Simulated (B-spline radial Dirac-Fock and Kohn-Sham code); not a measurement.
Relativistic shifts of the levels of Cm²⁷⁺

System: the Cm²⁷⁺ ion, configuration 1s2 2s2 2p6 3s2 3p6 3d10 4s2 4p6 4d10 4f14 5s2 5p6 5d1.

Both columns are ΔSCF binding energies of the configuration average from a B-spline atomic structure program: non-relativistic Hartree-Fock with a point nucleus, and Dirac-Fock with a finite nucleus and the Coulomb interaction alone, averaged over the two j levels with weights 2j+1.

```
shell  Hartree-Fock (eV)  Dirac-Fock (eV)  shift (eV)  shift (%)
   1s           111110.2         129835.6   +18725.43     +16.85
   2s            20186.5          25401.4    +5214.87     +25.83
   2p            19556.1          21364.2    +1808.12      +9.25
   3s             5749.1           7106.6    +1357.45     +23.61
   3p             5439.5           5965.2     +525.69      +9.66
   3d             4867.4           4841.3      -26.10      -0.54
   4s             2026.8           2410.2     +383.36     +18.91
   4p             1880.0           2024.9     +144.96      +7.71
   4d             1606.9           1599.4       -7.49      -0.47
   4f             1230.0           1188.2      -41.75      -3.39
   5s              927.4           1043.9     +116.59     +12.57
   5p              858.0            901.1      +43.14      +5.03
   5d              748.4            746.4       -2.02      -0.27
```

Relativity binds 1s, 2s, 2p, 3s, 3p, 4s, 4p, 5s, 5p more strongly, among those listed most of all 2s in relative terms, and 3d, 4d, 4f, 5d more weakly, because the contracted s and p shells screen the nucleus better.

Values without a named source are computed, but for edge energies of neutral atoms, which are taken from tables.
